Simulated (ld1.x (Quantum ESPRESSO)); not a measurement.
# Scattering properties, TM potential for uranium

| Item | Value |
| --- | --- |
| Element | U |
| Generator | ld1.x (Quantum ESPRESSO) 7.5 |
| Type | norm-conserving Troullier–Martins (Kleinman–Bylander form) |
| Functional | LDA (PZ) |
| Relativity | fully relativistic |
| Frozen core | [Xe] 4f14 5d10 6s2 |
| Valence charge | 12 |
| Reference configuration | 5f3 6p6 6d1 7s1 7p0 (charge +1) |
| Partial waves | 6p (bound): rc 2.35 bohr; 6d (bound): rc 2.80 bohr; 5f (bound): rc 1.75 bohr; 7s (bound): rc 3.60 bohr |
| Local potential | the s channel |
| Core correction | none |

Open shells are filled in proportion to 2j + 1 (rel_dist='average').

The phase is arctan(r·u′/u) with u = r·R(r), unwrapped; energies in Ry, scanned from -4 to 5 Ry. A pole is an energy at which the radial function vanishes at the test radius. The pseudo phase is shifted by a multiple of π to meet the all-electron one at the reference energy, and phase errors are pseudo minus all-electron; the curves can meet again beyond the range given. Levels narrower than the energy grid can be missing from the lists of poles. n/a: not evaluated, since a narrow level or a reset projector energy made the automatic matching unsafe.

```
channel  radius (bohr)  reference energy (Ry)  poles, all-electron  poles, pseudo  unbroken range about the reference energy with phases within 0.05 rad  phase error 1 Ry above the reference energy (rad)
      s           3.89                  -0.70           0.18, 4.54     0.14, 2.83                                                                    n/a                                                n/a
   p1/2           3.89                  -2.66          -2.65, 0.87    -2.65, 1.67                                                             below -1.0                                             +0.010
   p3/2           3.89                  -2.00          -1.96, 1.37    -1.96, 2.06                                                             below -0.8                                             +0.023
   d3/2           3.89                  -0.62          -0.32, 2.87    -0.31, 3.56                                                              below 0.5                                             +0.035
   d5/2           3.89                  -0.58          -0.23, 3.00    -0.23, 3.68                                                              below 0.6                                             +0.029
   f5/2           3.89                  -0.73          -0.70, 1.72    -0.70, 2.70                                                             below -0.2                                             +0.269
   f7/2           3.89                  -0.67          -0.64, 1.75    -0.64, 2.74                                                             below -0.1                                             +0.326
```

Phases in the d3/2 channel:

```
E (Ry)  all-electron  pseudo
 -4.00         1.432   1.432
 -3.76         1.427   1.427
 -3.52         1.421   1.421
 -3.28         1.414   1.415
 -3.04         1.407   1.407
 -2.80         1.398   1.398
 -2.56         1.387   1.387
 -2.32         1.374   1.375
 -2.08         1.357   1.358
 -1.84         1.335   1.336
 -1.60         1.304   1.305
 -1.36         1.253   1.256
 -1.12         1.152   1.156
 -0.88         0.815   0.821
 -0.64        -0.937  -0.937
 -0.40        -1.508  -1.505
 -0.16        -1.656  -1.649
  0.08        -1.748  -1.734
  0.32        -1.842  -1.812
  0.56        -1.981  -1.914
  0.80        -2.278  -2.086
  1.04        -3.106  -2.471
  1.28        -4.027  -3.352
  1.52        -4.362  -4.062
  1.76        -4.502  -4.343
  2.00        -4.580  -4.474
  2.24        -4.630  -4.549
  2.48        -4.667  -4.598
  2.72        -4.697  -4.634
  2.96        -4.722  -4.661
  3.20        -4.746  -4.684
  3.44        -4.770  -4.703
  3.68        -4.795  -4.721
  3.92        -4.825  -4.737
  4.16        -4.864  -4.753
  4.40        -4.921  -4.770
  4.64        -5.017  -4.788
  4.88        -5.229  -4.809
```

Timing: the run behind this took 2.4 s of wall time on one thread (processor not recorded).
